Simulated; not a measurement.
**Two structures, one formula**

The two ends of one reaction step of C₂H₈SSi, closed shell (PBE0-D4/def2-TZVP).

A:

```
atom    x (Å)    y (Å)    z (Å)
 Si1  -0.7032   1.0095   0.5168
  C2   0.8638   0.1138   0.0220
  C3   0.6848  -0.8567  -1.1400
  S4  -2.2764  -0.3319   1.0863
  H5  -1.6377  -0.7934   2.1750
  H6  -0.4174   1.9619   1.6235
  H7  -1.2790   1.7490  -0.6371
  H8   1.6089   0.8810  -0.2218
  H9   1.2492  -0.4079   0.9054
 H10  -0.0563  -1.6233  -0.9029
 H11   0.3416  -0.3397  -2.0399
 H12   1.6216  -1.3620  -1.3873
```

B:

Si1  (-1.433, 1.653, 0.740)
C2  (0.980, -0.338, 0.169)
C3  (0.507, -1.304, -0.900)
S4  (-2.903, 0.506, 0.200)
H5  (0.470, -0.514, 1.120)
H6  (-0.850, 1.714, 2.103)
H7  (-0.788, 2.671, -0.127)
H8  (0.812, 0.704, -0.139)
H9  (2.053, -0.422, 0.359)
H10  (0.698, -2.338, -0.603)
H11  (-0.566, -1.203, -1.075)
H12  (1.021, -1.130, -1.848)
(Å)

Program: an electronic-structure code. Basis: def2-TZVPP. Cores are frozen in the correlated methods. B3LYP uses VWN-RPA correlation.

(1) Which structure is lower at CCSD(T), and by how much? (To be estimated.)

The T1 diagnostic stays at or below 0.014.

Results:

(1) By the calculation: A, by 101.5 kJ/mol (electronic energy, against the other). By their contacts, A is C₂H₈SSi (CC[SiH2]S) and B is a complex of SiH₂S ([SiH2][S]) + C₂H₆ (CC).

All methods give the same order:

```csv
method,E(B) − E(A) (kJ/mol)
SPW92,114.7
PBE-D4,96.8
BLYP-D4,82.6
r2SCAN-D4,102.4
B97M-V,93.5
PBE0-D4,108.6
B3LYP-D4,93.8
r2SCAN0-D4,110.2
BHLYP-D4,105.5
CAM-B3LYP-D4,105.0
wB97X-V,114.0
wB97M-V,105.7
B2PLYP,95.1
PBE-QIDH,113.3
RPA on PBE,96.9
HF,102.9
MP2,103.2
CCSD,105.0
CCSD(T),101.5
```

Labels in which every atom is bracketed show which atoms are joined, not bond orders.

For scale, one of the runs: CCSD(T)/def2-TZVPP, 258 basis functions, launched by `dft run in.yaml --threads 4 --pin off --events-out ev --progress --plain --max-ram 9574MiB`. The run took 100 s on 4 CPU threads of an Arm Neoverse V2 (shared host), with 5.6 GiB of host memory at its peak.
